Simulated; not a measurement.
Species: Ho III. Configuration: [Kr] 4d10 4f12 5s1 5p6 (not the ground configuration). Calculated with a radial shooting solver on a logarithmic mesh with Libxc functionals: scalar-relativistic Kohn-Sham, BLYP, spin-polarised, spherical densities, point nucleus; open shells are filled with parallel spins first (spin-orbit coupling, left out, can overturn this in heavy ions).

Local quantities along the radius. ELF = 1/(1 + alpha^2) is the electron localisation function; alpha = (tau - tau_W)/tau_unif compares the Pauli kinetic energy density with that of the uniform gas (summed over spins); -r V(r) is the screened charge that the Kohn-Sham potential of spin up presents (atomic units); s = |grad rho|/(2 (3 pi^2)^(1/3) rho^(4/3)) is the reduced gradient. tau is taken from the large components.

r (bohr),ELF,alpha,-r V(r),s
0.001379,0.999,0.02484,66.51,0.7368
0.001606,0.999,0.02574,66.42,0.6925
0.00187,0.999,0.02693,66.31,0.6557
0.002176,0.999,0.02848,66.19,0.6257
0.002513,0.999,0.03039,66.05,0.6029
0.002926,0.999,0.03298,65.89,0.5843
0.003406,0.999,0.03636,65.70,0.5711
0.003966,0.998,0.04081,65.48,0.5629
0.004617,0.998,0.04671,65.22,0.5598
0.005375,0.997,0.05470,64.92,0.5616
0.006257,0.996,0.06570,64.58,0.5685
0.007284,0.993,0.08120,64.20,0.5806
0.00848,0.989,0.1036,63.75,0.5981
0.009872,0.982,0.1369,63.24,0.6210
0.01149,0.966,0.1878,62.66,0.6486
0.01338,0.933,0.2673,62.01,0.6790
0.01558,0.866,0.3926,61.27,0.7075
0.01813,0.744,0.5860,60.43,0.7242
0.02111,0.574,0.8612,59.49,0.7126
0.02457,0.418,1.180,58.44,0.6534
0.02838,0.338,1.400,57.34,0.5486
0.03304,0.340,1.393,56.05,0.4165
0.03846,0.426,1.160,54.64,0.3165
0.04478,0.565,0.8777,53.09,0.2805
0.05213,0.685,0.6780,51.40,0.3015
0.06068,0.741,0.5911,49.54,0.3573
0.07065,0.722,0.6210,47.53,0.4265
0.08224,0.614,0.7924,45.36,0.4824
0.09574,0.447,1.112,43.05,0.4800
0.1115,0.344,1.380,40.59,0.3832
0.1298,0.386,1.261,38.05,0.2564
0.1511,0.546,0.9116,35.44,0.2155
0.1759,0.693,0.6664,32.74,0.2731
0.2047,0.736,0.5989,29.99,0.3868
0.2383,0.644,0.7429,27.22,0.5183
0.2775,0.395,1.238,24.45,0.5795
0.3204,0.240,1.779,21.83,0.4296
0.373,0.329,1.427,19.17,0.1961
0.4343,0.578,0.8549,16.62,0.1727
0.5056,0.708,0.6418,14.14,0.2752
0.5886,0.700,0.6540,11.86,0.4059
0.6852,0.590,0.8328,9.869,0.5315
0.7977,0.424,1.167,8.198,0.6114
0.9286,0.318,1.464,6.825,0.5989
1.081,0.336,1.406,5.721,0.5409
1.258,0.435,1.141,4.839,0.5493
1.465,0.513,0.9739,4.133,0.6561
1.706,0.506,0.9889,3.584,0.8519
1.986,0.402,1.220,3.176,1.151
2.312,0.234,1.811,2.884,1.603
2.691,0.088,3.212,2.691,2.300
3.133,0.022,6.710,2.579,3.396
3.618,0.004,15.13,2.503,5.036
4.212,0.001,37.91,2.383,7.835
4.903,0.000,95.23,2.262,12.57
5.708,0.000,240.3,2.200,21.39
6.645,0.000,655.2,2.159,39.85

On this mesh the ELF has minima near r = 0.028, 0.11, 0.32, 0.93 bohr, which separate the shells, and maxima near 0.061 (0.74), 0.20 (0.74), 0.51 (0.71), 1.5 (0.51).

Self-consistent cycle (total energy in hartree, residual of the potential): 1: -12598.12160, 1e+01; 2: -12612.50261, 5e+00; 3: -12614.09911, 2e+00; 4: -12613.06420, 3e+00; 5: -12614.81021, 1e-01; 6: -12614.80520, 2e-01; 7: -12614.81109, 2e-01; 8: -12614.81696, 2e-02; 9: -12614.81711, 2e-03; 10: -12614.81711, 3e-04; 11: -12614.81711, 3e-04; 12: -12614.81711, 9e-05; 13: -12614.81711, 3e-06; 14: -12614.81711, 2e-06; 15: -12614.81711, 6e-07; 16: -12614.81711, 2e-08; 17: -12614.81711, 3e-09.

Run time: the run behind this needed 0.34 s (wall time) on one thread of Arm Neoverse V2. The host was shared with other jobs, which can slow a run.
